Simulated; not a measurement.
Reading a saddle point

A first-order saddle point of SiNH$_{5}$Cl$_{2}$, closed shell, PBE0-D4/def2-TZVP, with one imaginary mode of 1469i cm⁻¹:

```
9
angstrom
Si -0.5971 0.3043 0.3091
N 0.7310 -0.5895 -0.6014
Cl -1.9580 0.4539 -1.3138
Cl -0.2597 2.3031 0.6335
H -1.4382 -0.5309 1.1805
H 1.0471 -0.5519 0.5977
H 0.6868 -0.0202 1.5018
H 0.4575 -1.3907 -1.1612
H 1.3306 0.0218 -1.1462
```

Basis: def2-TZVPP and def2-QZVPP; cores frozen in the correlated methods. Extrapolation: Hartree–Fock as exp(−7.88 √X), correlation as X^−2.97.

Question: Which contacts change along the imaginary mode, and what lies on either side? (Judge from chemistry; the calculation decides.)

Answer: Computed: The step is SiNH₃Cl₂ ([NH2][SiH]([Cl])[Cl]) + H₂ → SiH₂Cl₂ ([Cl][SiH2][Cl]) + NH₃, with the molecules in contact on both sides. Shortening one way: Si1–H7, N2–H6; lengthening the same way: Si1–N2, H6–H7.
```tsv
pair	one side (Å)	saddle (Å)	other side (Å)
Si1–H7	4.17	1.78	1.47
N2–H6	2.83	1.24	1.01
Si1–N2	1.69	1.84	2.39
H6–H7	0.75	1.11	2.80
```

Question: Which side is lower, and how far does the saddle lie above each? (Judge from chemistry; the value comes from the calculation.)

Answer: By the calculation: The side with Si1–N2, H6–H7 short is lower by 7.09 kcal/mol; the saddle lies 50.30 kcal/mol above it and 43.21 kcal/mol above the other (CCSD(T) at an estimated basis limit (MP2 extrapolated from triple and quadruple zeta, plus CCSD(T) − MP2 in triple zeta); electronic energies).

T1 diagnostic: at most 0.010.

Labels in which every atom is bracketed show which atoms are joined, not bond orders.

For scale, one of the runs: CCSD(T)/def2-TZVPP, 227 basis functions, launched by `dft run in.yaml --threads 4 --pin off --events-out ev --progress --plain --max-ram 9574MiB`. Time: 90 s of wall clock on 4 CPU threads of an Arm Neoverse V1; the host was shared. Peak host memory: 3.5 GiB.
